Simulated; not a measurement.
Results of a calculation; reference values are marked as such.
Po IV, configuration [Hg] 6p1. Level of theory: scalar-relativistic Kohn-Sham, r2SCAN, spin-polarised, spherical densities, finite nucleus; open shells are filled with parallel spins first (spin-orbit coupling, left out, can overturn this in heavy ions); meta-GGA in the generalised Kohn-Sham scheme; Fermi nuclear charge, rms radius 5.5628 fm (a radial shooting solver on a logarithmic mesh with Libxc functionals).

Local quantities along the radius. ELF = 1/(1 + alpha^2) is the electron localisation function; alpha = (tau - tau_W)/tau_unif compares the Pauli kinetic energy density with that of the uniform gas (summed over spins). tau is taken from the large components.

r (bohr),ELF,alpha
0.001088,0.999,0.02281
0.001463,0.999,0.02564
0.001982,0.999,0.03019
0.002665,0.999,0.03735
0.003583,0.998,0.04943
0.004856,0.995,0.07209
0.006529,0.987,0.1161
0.008849,0.955,0.2161
0.0119,0.834,0.4464
0.01599,0.536,0.9305
0.02168,0.335,1.408
0.02914,0.455,1.095
0.0395,0.700,0.6550
0.0531,0.714,0.6326
0.0714,0.445,1.117
0.09676,0.398,1.229
0.1301,0.682,0.6835
0.1763,0.589,0.8347
0.237,0.290,1.565
0.3187,0.639,0.7509
0.4319,0.668,0.7047
0.5807,0.335,1.410
0.787,0.524,0.9531
1.058,0.657,0.7232
1.423,0.458,1.087
1.928,0.387,1.258
2.592,0.466,1.070
3.513,0.252,1.723
4.723,0.019,7.143
6.35,0.000,69.35

On this mesh the ELF has minima near r = 0.022, 0.083, 0.24, 0.58, 1.7 bohr, which separate the shells, and maxima near 0.046 (0.74), 0.15 (0.71), 0.37 (0.72), 1.1 (0.66), 2.6 (0.47).

Self-consistent cycle (total energy in hartree, residual of the potential): 1: -22155.66864, 2e+01; 2: -22179.32998, 9e+00; 3: -22185.85862, 1e+00; 4: -22186.08270, 8e-01; 5: -22186.15797, 4e-02; 6: -22186.17265, 6e-03; 7: -22186.17275, 4e-03; 8: -22186.17278, 1e-03; 9: -22186.17278, 4e-05; 10: -22186.17278, 3e-05; 11: -22186.17278, 9e-07.

The calculation behind this took 0.35 s of wall time on one thread (processor not recorded).
